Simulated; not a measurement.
`[CH3][Hf]([CH3])([NH2])[NH2]`. Charge 0, multiplicity 1. Hf: def2 effective core potential. The geometry is a stationary point of PBE0-D4/def2-TZVP. It is one conformer, not always the lowest.

```xyz
15

C    -0.558    1.172    1.639
Hf   -0.179   -0.140   -0.129
C     2.035   -0.249   -0.410
N    -0.978    0.762   -1.767
N    -0.982   -1.990    0.137
H    -1.608    1.163    1.957
H     0.043    0.846    2.498
H    -0.297    2.219    1.443
H     2.459    0.711   -0.731
H     2.331   -0.991   -1.161
H     2.531   -0.522    0.530
H    -0.718    1.688   -2.080
H    -1.677    0.397   -2.399
H    -1.790   -2.209    0.704
H    -0.610   -2.855   -0.232
```

What is the dipole moment at r2SCAN/def2-TZVPP? (An estimate is asked.)

The program gave: 1.49 D, with components (-1.02, -0.81, -0.73) D in this frame, pointing from negative to positive charge.

And with PBE, B3LYP, ωB97M-V? (Best estimate.)

The calculation gave: PBE 1.52 D, B3LYP 1.53 D, ωB97M-V 1.56 D.

Give the Mulliken charges with r2SCAN, B3LYP, PBE in def2-TZVPP. (An estimate is asked.)

The calculation gave: 
```
atom  r2SCAN  B3LYP    PBE
  C1   -0.50  -0.54  -0.52
 Hf2    1.03   0.96   0.78
  C3   -0.50  -0.54  -0.52
  N4   -0.51  -0.44  -0.41
  N5   -0.53  -0.46  -0.43
  H6    0.07   0.09   0.09
  H7    0.07   0.09   0.10
  H8    0.07   0.08   0.09
  H9    0.07   0.08   0.09
 H10    0.07   0.09   0.09
 H11    0.07   0.09   0.10
 H12    0.15   0.12   0.13
 H13    0.15   0.13   0.14
 H14    0.15   0.13   0.14
 H15    0.15   0.13   0.14
```

B3LYP here is the variant with VWN-RPA as its local correlation; programs differ in this.

Wall times of runs on this molecule (15 atoms): PBE0-D4/def2-TZVPP single point, 2.8 s; B97M-V/def2-TZVPP single point, 6.5 s; wB97M-V/def2-TZVPP single point, 9 s; PBE0-D4/def2-TZVP relaxation, 33 s; PBE0-D4/def2-TZVP vibrational analysis, 2.6 min. They ran on 4 threads of Intel Xeon 6975P-C. The hosts were shared, so the times are rough. The program was a development build.
